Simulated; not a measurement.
Reactions of `[OH][SnH2][NH][SiH3]`.

Calculated with an electronic-structure code (gas phase, PBE0-D4/def2-TZVP geometries, no zero-point term in ΔE). CCSD(T)/CBS adds triple-zeta CCSD(T) − MP2 to the extrapolated MP2 energy (def2 sets, frozen cores). This one scheme is used for every species. Functionals use def2-TZVPP. def2 core potentials past Kr. For Br, Sn outer-core shells are correlated without core-valence functions, which leaves a few kJ/mol of doubt a bond. Scalar relativity is left out up to krypton. One conformer a species, not always the lowest.

```csv
reaction,PBE-D4 (kJ/mol),CCSD/CBS(def2) (kJ/mol)
`[OH][SnH2][NH][SiH3]` + `SC1CO1` → `[SiH3]SC1CO1` + `[NH2][SnH2][OH]`,-4,9
`[OH][SnH2][NH][SiH3]` + H₂ → `[SiH3][NH][SnH3]` + H₂O,12,8
`[OH][SnH2][NH][SiH3]` + `CB1B[SiH2]1` → `[SiH3]B1B[SiH2]1` + `C[NH][SnH2][OH]`,121,134
`[OH][SnH2][NH][SiH3]` + SiH₄ → `[SiH3][NH][SnH2][SiH3]` + H₂O,-8,1
`[OH][SnH2][NH][SiH3]` + `NC=O` → `O=C[NH][SnH2][OH]` + `N[SiH3]`,-15,-16
`[OH][SnH2][NH][SiH3]` + `[SiH3]Br` → `[SiH3][SiH2]Br` + `[NH2][SnH2][OH]`,40,65
`[OH][SnH2][NH][SiH3]` + H₂O → `[OH][SnH2][OH]` + `N[SiH3]`,-15,-8
`[OH][SnH2][NH][SiH3]` → `[NH2][SnH2][OH]` + `[SiH2]`,294,298
```

Question: Give the CCSD(T)/CBS values in the same order. (Best estimate.)

Answer: The calculation gave: 7, 13, 130, 1, -18, 63, -6, 302 kJ/mol.

Largest T1 diagnostic: 0.016, for `O=C[NH][SnH2][OH]`.

Wall times of runs on species here (2 to 13 atoms): PBE-D4/def2-TZVPP single point (19 runs), 0.1 to 6.5 s each; CCSD(T)/def2-TZVPP single point (19 runs), 0.1 s to 4.8 min each. They ran on 2 to 4 threads of various AMD EPYC and Arm Neoverse processors (where recorded). Some hosts were shared, and the program was a development build.
